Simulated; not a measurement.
Reactions of CH5InO2 (`[CH3][In]([OH])[OH]`).

Isolated molecules relaxed with PBE0-D4/def2-TZVP; ΔE leaves out vibrations. CCSD(T)/CBS adds triple-zeta CCSD(T) − MP2 to the extrapolated MP2 energy (def2 sets, frozen cores). This one scheme is used for every species. DFT in def2-TZVPP. No spin–orbit coupling; open shells (•) take unrestricted orbitals. Elements past krypton have def2 core potentials. For Br, In, Se, Sn outer-core shells are correlated without core-valence functions, which leaves a few kJ/mol of doubt a bond. Scalar relativity is left out up to krypton. Each species was taken in one conformer, which may not be the lowest.

```tsv
reaction	CCSD(T)/CBS(def2) (eV)
`[CH3][In]([OH])[OH]` + `[F][Sn]([F])([Cl])[Br]` → `[OH][In]([OH])[Br]` + `[CH3][Sn]([F])([F])[Cl]`	-0.59
`[CH3][In]([OH])[OH]` + `FB(F)[SeH]` → `C[Se]B(F)F` + `[OH][InH][OH]`	?
`[CH3][In]([OH])[OH]` → `[CH3][In][OH]`• + `[OH]`•	4.09
`[CH3][In]([OH])[OH]` + `C[CH]([AlH2])CCl` → `[CH3][In]([OH])[Cl]` + `C[CH]([AlH2])CO`	?
`[CH3][In]([OH])[OH]` + NH₃ → `[CH3][In]([NH2])[OH]` + H₂O	0.24
`[CH3][In]([OH])[OH]` + `O[SiH3]` → `[OH][In]([OH])[O][SiH3]` + CH₄	-0.53
`[CH3][In]([OH])[OH]` + `CN=C(O)O` → `[OH][In]([OH])[OH]` + `C/N=C(\C)O`	?
`[CH3][In]([OH])[OH]` + `[SiH3]OCCS` → `[OH][In]([OH])[O][SiH3]` + `CCCS`	-0.89
`[CH3][In]([OH])[OH]` + CH₃OH → `C[O][In]([OH])[OH]` + CH₄	-0.28
`[CH3][In]([OH])[OH]` + `[F][Al]([SH])[Cl]` → `[CH3][In]([OH])[F]` + `[OH][Al]([SH])[Cl]`	0.15
```

Task: Fill in the missing values. (Best estimate.)

Result: Computed: `[CH3][In]([OH])[OH]` + `FB(F)[SeH]` → `C[Se]B(F)F` + `[OH][InH][OH]`: +0.35 eV; `[CH3][In]([OH])[OH]` + `C[CH]([AlH2])CCl` → `[CH3][In]([OH])[Cl]` + `C[CH]([AlH2])CO`: -0.55 eV; `[CH3][In]([OH])[OH]` + `CN=C(O)O` → `[OH][In]([OH])[OH]` + `C/N=C(\C)O`: -0.40 eV.

Largest T1 diagnostic: 0.019, for `[CH3][In][OH]`•.

Wall-clock times of runs on species here (2 to 14 atoms): PBE0-D4/def2-TZVPP single point (28 runs), 0.2 to 4.9 s each; PBE0-D4/def2-TZVP vibrational analysis (21 runs), 0.8 s to 4.7 min each. They ran on 2 to 4 threads of various AMD EPYC, Arm Neoverse and Intel Xeon processors (where recorded). Some hosts were shared with other jobs. The program was a development build.
